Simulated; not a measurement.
Numerical settings for the lawrencium ion Lr+, [Rn] 5f14 7s2. All-electron calculation, Dirac Kohn-Sham, PBE, spin-unpolarised, spherical densities, point nucleus. Program: a radial shooting solver on a logarithmic mesh with Libxc functionals. The defaults (mesh step 0.008 in ln r, mesh end at 40 bohr or more with all orbitals vanishing there, Anderson mixing 0.5 over 9 steps, residual threshold near 1e-9 with the energy settled to 1e-9 hartree or 1e-11 of itself, here a cap of 71 iterations) give E = -37785.328 hartree and 7s1/2 at -11.473 eV in 16 iterations. Run on one thread of a shared host, so times are rough (Arm Neoverse V2): 0.21 s of CPU time, 0.21 s wall, 16 iterations on 2686 mesh points. Changes against that run (0 stands for a change within the tolerance of the run):

setting,iterations,converged,E (mhartree),e(7s1/2) (meV),CPU (s)
mesh step in ln r 0.012,16,yes,0,0,0.15
mesh step in ln r 0.003,16,yes,0,0,0.53
mesh step in ln r 0.03,16,yes,+0.0309,0,0.07
mesh end (bohr) 12,16,yes,+0.00354,+0.291,0.2
mesh end (bohr) 5,15,yes,+120,+2.61e+03,0.19
residual threshold 1e-13,25,yes,0,0,0.27
residual threshold 0.1,10,yes,0,-0.0994,0.16
mixing 0.01,34,yes,0,0,0.44
"linear mixing, mixing 0.2",71,no,0,0,0.69
"linear mixing, mixing 0.05",71,no,+1.05,-108,0.85
mixing history 20,19,yes,0,0,0.23
iteration cap 2,2,no,+3.9e+03,-7.58e+03,0.05

Settings that end as converged yet miss the energy by more than 1 mhartree: mesh end (bohr) 5 (+0.12 hartree). A mesh that ends early acts as a hard wall.
